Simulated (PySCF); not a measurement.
methyl ethyl ether (C3H8O), singlet, at a GFN2-xTB geometry; PBE/6-31G*, C-PCM(tetrahydrofuran) run with PySCF.

PySCF was given this input:
```python
from pyscf import gto, scf, dft, solvent

mol = gto.M(
    atom='''
O     0.022172   -0.706372   -0.008918
C    -0.001910    0.703791    0.009063
C     1.319408   -1.235776   -0.004276
C    -1.449207    1.167504    0.002248
H     0.515371    1.075025    0.908962
H     0.531117    1.097999   -0.871671
H     1.215575   -2.318745   -0.019167
H     1.887160   -0.910900   -0.886220
H     1.871403   -0.933890    0.895656
H    -1.949854    0.799068   -0.888595
H    -1.965443    0.776323    0.874298
H    -1.492447    2.252984    0.015870
''',
    basis='6-31g*',
    charge=0,
    spin=0,
    verbose=4,
)

mf = dft.RKS(mol)
mf.xc = 'pbe'
mf = mf.PCM()
mf.with_solvent.method = 'C-PCM'
mf.with_solvent.eps = 7.4257
mf.kernel()
```

Predict the main parts of the log of this PySCF run.


```
PySCF version 2.14.0

[INPUT] verbose = 4
[INPUT] num. atoms = 12
[INPUT] num. electrons = 34
[INPUT] charge = 0
[INPUT] spin (= nelec alpha-beta = 2S) = 0
[INPUT] symmetry False subgroup None
[INPUT] Mole.unit = angstrom
[INPUT] Symbol           X                Y                Z      unit          X                Y                Z       unit  Magmom
[INPUT]  1 O      0.022172000000  -0.706372000000  -0.008918000000 AA    0.041899007634  -1.334849622061  -0.016852577579 Bohr   0.0
[INPUT]  2 C     -0.001910000000   0.703791000000   0.009063000000 AA   -0.003609376898   1.329972238934   0.017126587867 Bohr   0.0
[INPUT]  3 C      1.319408000000  -1.235776000000  -0.004276000000 AA    2.493319766560  -2.335278191311  -0.008080468909 Bohr   0.0
[INPUT]  4 C     -1.449207000000   1.167504000000   0.002248000000 AA   -2.738604327803   2.206262809334   0.004248104328 Bohr   0.0
[INPUT]  5 H      0.515371000000   1.075025000000   0.908962000000 AA    0.973910042543   2.031502827061   1.717689237637 Bohr   0.0
[INPUT]  6 H      0.531117000000   1.097999000000  -0.871671000000 AA    1.003665670101   2.074917395046  -1.647219460726 Bohr   0.0
[INPUT]  7 H      1.215575000000  -2.318745000000  -0.019167000000 AA    2.297103833868  -4.381793002705  -0.036220380630 Bohr   0.0
[INPUT]  8 H      1.887160000000  -0.910900000000  -0.886220000000 AA    3.566215553234  -1.721351526866  -1.674713086112 Bohr   0.0
[INPUT]  9 H      1.871403000000  -0.933890000000   0.895656000000 AA    3.536439138689  -1.764796330470   1.692544541823 Bohr   0.0
[INPUT] 10 H     -1.949854000000   0.799068000000  -0.888595000000 AA   -3.684690042888   1.510019674904  -1.679201185658 Bohr   0.0
[INPUT] 11 H     -1.965443000000   0.776323000000   0.874298000000 AA   -3.714148983444   1.467037854201   1.652183771255 Bohr   0.0
[INPUT] 12 H     -1.492447000000   2.252984000000   0.015870000000 AA   -2.820316085429   4.257522723027   0.029989953597 Bohr   0.0

nuclear repulsion = 133.862516313787
number of shells = 40
number of NR pGTOs = 140
number of NR cGTOs = 72
basis = 6-31g*
ecp = {}

******** <class 'pyscf.solvent._attach_solvent.PCMRKS'> ********
method = PCMRKS
initial guess = minao
damping factor = 0
level_shift factor = 0
DIIS = <class 'pyscf.scf.diis.CDIIS'>
diis_start_cycle = 1
diis_space = 8
diis_damp = 0
SCF conv_tol = 1e-09
SCF conv_tol_grad = None
SCF max_cycles = 50
direct_scf = True
direct_scf_tol = 1e-13
XC library pyscf.dft.libxc version 7.1.2
    S. Lehtola, C. Steigemann, M. J. T. Oliveira, and M. A. L. Marques,  SoftwareX 7, 1–5 (2018)
XC functionals = pbe
    J. P. Perdew, K. Burke, and M. Ernzerhof,  Phys. Rev. Lett. 77, 3865 (1996)
    J. P. Perdew, K. Burke, and M. Ernzerhof,  Phys. Rev. Lett. 78, 1396 (1997)
    J. P. Perdew, K. Burke, and M. Ernzerhof,  Phys. Rev. Lett. 77, 3865 (1996)
    J. P. Perdew, K. Burke, and M. Ernzerhof,  Phys. Rev. Lett. 78, 1396 (1997)
radial grids:
    Treutler-Ahlrichs [JCP 102, 346 (1995); DOI:10.1063/1.469408] (M4) radial grids

becke partition: Becke, JCP 88, 2547 (1988); DOI:10.1063/1.454033
pruning grids: <function nwchem_prune>
grids dens level: 3
symmetrized grids: False
atomic radii adjust function: <function treutler_atomic_radii_adjust>
small_rho_cutoff = 0
******** <class 'pyscf.solvent.pcm.PCM'> (In testing) ********

WARN: PCM is an experimental feature. It is still in testing.
Features and APIs may be changed in the future.

lebedev_order = 29 (302 grids per sphere)
eps = 7.4257
frozen = False
Set gradient conv threshold to 3.16228e-05
Initial guess from minao.
tot grids = 134904
PCM E_diel = -0.000294052879453329
Solvent Energy = -0.000294052879453329
init E= -194.175804856947
  HOMO = -0.314171357737782  LUMO = 0.0175346260250557  gap/eV = 9.02618
PCM E_diel = -0.00983904235673153
Solvent Energy = -0.00983904235673153
cycle= 1 E= -193.983778381731  delta_E= 0.192  |g|= 0.657  |ddm|= 2.88
  HOMO = -0.0594691086046728  LUMO = 0.104608510479599  gap/eV = 4.46478
PCM E_diel = -0.0020179735585777
Solvent Energy = -0.0020179735585777
cycle= 2 E= -193.799733126894  delta_E= 0.184  |g|= 1.15  |ddm|= 2.06
  HOMO = -0.204937321369718  LUMO = 0.0790120500155749  gap/eV = 7.72666
PCM E_diel = -0.00385378978860832
Solvent Energy = -0.00385378978860832
cycle= 3 E= -194.076415413292  delta_E= -0.277  |g|= 0.142  |ddm|= 1.46
  HOMO = -0.198823444162516  LUMO = 0.0726871540982055  gap/eV = 7.38818
PCM E_diel = -0.00347991448662301
Solvent Energy = -0.00347991448662301
cycle= 4 E= -194.080433848255  delta_E= -0.00402  |g|= 0.0393  |ddm|= 0.134
  HOMO = -0.198474954590891  LUMO = 0.0735861811927325  gap/eV = 7.40316
PCM E_diel = -0.00336598860493292
Solvent Energy = -0.00336598860493292
cycle= 5 E= -194.080790930994  delta_E= -0.000357  |g|= 0.00534  |ddm|= 0.0344
  HOMO = -0.19841630736869  LUMO = 0.0736923621736398  gap/eV = 7.40445
PCM E_diel = -0.00337906872488216
Solvent Energy = -0.00337906872488216
cycle= 6 E= -194.080796787447  delta_E= -5.86e-06  |g|= 0.00194  |ddm|= 0.00541
  HOMO = -0.198492508433976  LUMO = 0.073665317734072  gap/eV = 7.40579
PCM E_diel = -0.00338269820925397
Solvent Energy = -0.00338269820925397
cycle= 7 E= -194.08079769989  delta_E= -9.12e-07  |g|= 0.000308  |ddm|= 0.00181
  HOMO = -0.198499644088181  LUMO = 0.073667218969983  gap/eV = 7.40604
PCM E_diel = -0.00338386849210116
Solvent Energy = -0.00338386849210116
cycle= 8 E= -194.080797722333  delta_E= -2.24e-08  |g|= 5.08e-05  |ddm|= 0.000302
  HOMO = -0.198501022921515  LUMO = 0.0736671758412824  gap/eV = 7.40607
PCM E_diel = -0.0033839097982156
Solvent Energy = -0.0033839097982156
cycle= 9 E= -194.080797722841  delta_E= -5.09e-10  |g|= 2.16e-05  |ddm|= 5.37e-05
  HOMO = -0.198506080641873  LUMO = 0.0736640627131497  gap/eV = 7.40613
PCM E_diel = -0.0033840803670951
Solvent Energy = -0.0033840803670951
Extra cycle  E= -194.080797722704  delta_E= 1.37e-10  |g|= 3.19e-05  |ddm|= 5.14e-05
converged SCF energy = -194.080797722704
```
